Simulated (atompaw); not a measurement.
**Pseudopotential generation for Am (Z = 95): PAW (atompaw), PBE, scalar-relativistic.**

atompaw 4.2.0.5 was run on this input:

```
Am 95
GGA-PBE scalarrelativistic loggrid 2001 logderivrange -6 5 276
7 7 6 5 0 0
7 1 0
6 2 0.5
5 3 6.5
0 0 0
c
c
c
c
c
v
v
c
c
c
c
v
v
c
c
c
v
c
v
3
3.00 2.95 2.80 3.00
n
n
y
0.65
n
y
3.3
n
custom polynom vanderbiltortho sinc
4 0 troulliermartins
2.00
1.80
2.85
3.00
3.00
3.00
3.00
1.70
PWSCFOUT
UPFDX 0.0125d0 UPFXMIN -7.d0 UPFZMESH 95.d0
END
```

Command:

```bash
atompaw < Am.input > Am.log
```

Output (summary file):

```
Completed calculations for Am (AE)

 Exchange-correlation type: GGA, Perdew-Burke-Ernzerhof

 Radial integration grid is logarithmic
 r0 =   7.3182042E-05 h =   6.9522940E-03   n =      2001 rmax =   8.0000000E+01

 Scalar relativistic calculation

 AEatom converged in  39 iterations
   nz     =  95.00
   delta  =       3.105478353926E-15

 All Electron Orbital energies:
  n  l      occupancy      energy
  1  0      2.0000000E+00 -9.2361016E+03
  2  0      2.0000000E+00 -1.7484092E+03
  3  0      2.0000000E+00 -4.4605825E+02
  4  0      2.0000000E+00 -1.1585743E+02
  5  0      2.0000000E+00 -2.6129769E+01
  6  0      2.0000000E+00 -3.8541854E+00
  7  0      2.0000000E+00 -3.0817898E-01
  2  1      6.0000000E+00 -1.4339822E+03
  3  1      6.0000000E+00 -3.5952609E+02
  4  1      6.0000000E+00 -8.7653737E+01
  5  1      6.0000000E+00 -1.7276887E+01
  6  1      6.0000000E+00 -1.7729645E+00
  7  1      0.0000000E+00 -7.7120948E-02
  3  2      1.0000000E+01 -2.8856414E+02
  4  2      1.0000000E+01 -6.0683457E+01
  5  2      1.0000000E+01 -8.3326045E+00
  6  2      5.0000000E-01 -1.2143681E-01
  4  3      1.4000000E+01 -3.2563833E+01
  5  3      6.5000000E+00 -3.1192135E-01

 Total energy
   Total                    :   -60780.78334266349702

 ---
 Completed calculations for Am (SC)

 Exchange-correlation type: GGA, Perdew-Burke-Ernzerhof

 Radial integration grid is logarithmic
 r0 =   7.3182042E-05 h =   6.9522940E-03   n =      2001 rmax =   8.0000000E+01

 Scalar relativistic calculation

 SCatom converged in   4 iterations
   nz     =  95.00
   delta  =       7.568715671554E-16

 Valence Electron Orbital energies:
  n  l      occupancy      energy
   6  0      2.0000000E+00 -3.8541854E+00
   7  0      2.0000000E+00 -3.0817898E-01
   6  1      6.0000000E+00 -1.7729645E+00
   7  1      0.0000000E+00 -7.7120948E-02
   6  2      5.0000000E-01 -1.2143681E-01
   5  3      6.5000000E+00 -3.1192134E-01

 Total energy
   Total                    :   -60780.78334261969576
   Valence                  :    -1139.03243171863733

 PAW parameters:
       lmax =            3
         rc =    3.0057298732637454
        irc =         1529
   rc_shape =    2.9642246453060310
    rc_vloc =    2.8038563336152569
    rc_core =    3.0057298732637454
   Vloc: Norm-conserving Troullier-Martins with l= 4;e=   0.0000E+00
   Projector type: polynomial pseudization + Vanderbilt ortho.
   Sinc^2 compensation charge shape zeroed at   2.9642E+00

 Number of basis functions     8
 No.   n  nodes  l      Energy         Cp coeff         Occ
  1    6    5    0   -0.3854185E+01  0.3569731E+01  0.2000000E+01
  2    7    6    0   -0.3081790E+00  0.2007889E+02  0.2000000E+01
  3    6    4    1   -0.1772964E+01  0.1881440E+01  0.6000000E+01
  4    7    5    1   -0.7712095E-01  0.5807043E+02  0.0000000E+00
  5    6    3    2   -0.1214368E+00  0.1130744E+03  0.5000000E+00
  6  999    4    2    0.6500000E+00  0.1047030E+01  0.0000000E+00
  7    5    1    3   -0.3119213E+00 -0.1178051E+01  0.6500000E+01
  8  999    2    3    0.3300000E+01 -0.1129551E+00  0.0000000E+00

 Eigenvalues of overlap operator (in the basis of projectors):
    1        5.80788061E-02
    2        1.74048527E-01
    3        2.46459983E-01
    4        1.33548165E+00
    5        3.31319050E+01
    6        3.62335224E+02
    7        5.95791303E+02
    8        3.80991067E+03

 Orbital leakage outside PAW augmentation regions
   orb  is_core?  %out_of_sphere
   1 0    T           0.00
   2 0    T           0.00
   3 0    T           0.00
   4 0    T           0.00
   5 0    T           0.00
   6 0    F           0.29
   7 0    F          75.17
   2 1    T           0.00
   3 1    T          -0.00
   4 1    T          -0.00
   5 1    T           0.00
   6 1    F           3.23
   7 1    F          95.56
   3 2    T           0.00
   4 2    T           0.00
   5 2    T           0.00
   6 2    F          51.99
   4 3    T           0.00
   5 3    F           2.62

 Summary of PAW energies
   Total valence energy     :  -1139.03242319393780
   Smooth energy            :     -8.97305720317648
   One center               :  -1130.05936599076131
   Smooth kinetic           :     18.73560521368545
   Vloc energy              :    -20.56558682718841
   Smooth exch-corr         :     -9.69124572192844
   One-center xc            :   -991.03952780674831
```

The run took about 12 s on one core of a shared server CPU.
